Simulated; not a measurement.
Program: an electronic-structure code. Geometries: PBE0-D4/def2-TZVP. ΔE: electronic, gas phase. CCSD(T)/CBS adds triple-zeta CCSD(T) − MP2 to the extrapolated MP2 energy (def2 sets, frozen cores). This one scheme is used for every species. DFT in def2-TZVPP. One conformer a species, not always the lowest.

`NB1C[SiH2]1` + ethylene → `C=CB1C[SiH2]1` + NH₃  (formal exchange of groups at a B–N bond)

```json
{"level": "PBE", "ΔE (kJ/mol)": "100.5"}
{"level": "CCSD(T)/def2-TZVPP", "ΔE (kJ/mol)": "100.2"}
```

(1) What does CCSD(T)/CBS give? (An estimate is asked.)

Largest T1 diagnostic among the species: 0.013.

Answers

(1) The program gave: +98.7 kJ/mol. The listed levels differ from it by 1.8, 1.5 kJ/mol.

From PBE to PBE0 (25 % exact exchange), in def2-TZVPP and without D4, ΔE moves by +3.3 kJ/mol. In def2-TZVPP, CCSD(T) changes the Hartree–Fock value by −15.8 kJ/mol (the triples alone add −4.3 kJ/mol) and MP2 changes it by −19.6 kJ/mol.

CCSD(T)/CBS has its own doubt, a few kJ/mol and more with outer-core shells, so smaller differences from it don't rank the levels.

Wall times of runs on species here (4 to 12 atoms): PBE0-D4/def2-TZVPP single point (4 runs), 0.46 to 3.5 s each; CCSD(T)/def2-TZVPP single point (4 runs), 1.6 s to 2.4 min each. They ran on 2 to 4 threads of various AMD EPYC and Arm Neoverse processors. The hosts were shared with other jobs. The program was a development build.
